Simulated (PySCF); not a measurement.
Spectrum to structure. The calculation used TDDFT CAM-B3LYP/def2-SVPD, vertical, gas phase, core orbitals frozen in the response (PySCF). Geometries: GFN2-xTB, one conformer each.

| state | E (eV) | λ (nm) | f |
| --- | --- | --- | --- |
| S1 | 6.10 | 203.2 | 0.243 |
| S2 | 6.53 | 189.9 | 0.028 |
| S3 | 6.58 | 188.5 | 0.0009 |
| S4 | 6.92 | 179.2 | 0.0071 |
| S5 | 7.06 | 175.7 | 0.038 |
| S6 | 7.32 | 169.3 | 0.020 |
| S7 | 7.59 | 163.3 | 0.0022 |
| S8 | 7.71 | 160.9 | 0.016 |

Problem. Which candidate is it?
A. `O=C1CO[C@H](CO)[SiH2]1`
B. `FC(F)O[C@]1([SiH3])C[SiH2]1`
C. `C[C@@H]1OCC(=O)[SiH2]1`

Solution. B. Its S1, at 6.10 eV, is the highest among the candidates; the nearest of the others has S1 at 3.20 eV. S1 is HOMO→LUMO (88%). Löwdin shares by element: HOMO carbon 45% or more, silicon 25% or more, oxygen 9% (atoms not listed hold the other 21%); LUMO silicon 38% or more, hydrogen 21% or more, carbon 10% or more (atoms not listed hold the other 30%). At the same level the other candidates give, for their lowest levels:
- `C[C@@H]1OCC(=O)[SiH2]1`: 3.18 eV (f 0.001); 5.63 eV (f 0.007); 5.93 eV (f 0.050); 6.31 eV (f 0.003); 6.89 eV (f 0.043); T1 2.59 eV; HOMO -7.98, LUMO -0.33 eV
- `O=C1CO[C@H](CO)[SiH2]1`: 3.20 eV (f 0.001); 5.77 eV (f 0.007); 6.05 eV (f 0.056); 6.40 eV (f 0.002); 6.67 eV (f 0.014); T1 2.61 eV; HOMO -8.23, LUMO -0.53 eV

Conformer computed: `[F:1][CH:2]([F:3])[O:4][C@:5]1([SiH3:6])[CH2:7][SiH2:8]1`: F1–C2–O4–C5 145°, C2–O4–C5–Si6 67°.
Triplets come from the Tamm–Dancoff approximation.

Time and hardware: 3 timed runs behind this (TDDFT CAM-B3LYP/def2-SVPD; inputs of 15 to 16 atoms) took 45 s to 2 min of wall time each, on one thread of Arm Neoverse N1 or Arm Neoverse V2. The hosts were shared, so the times are rough.
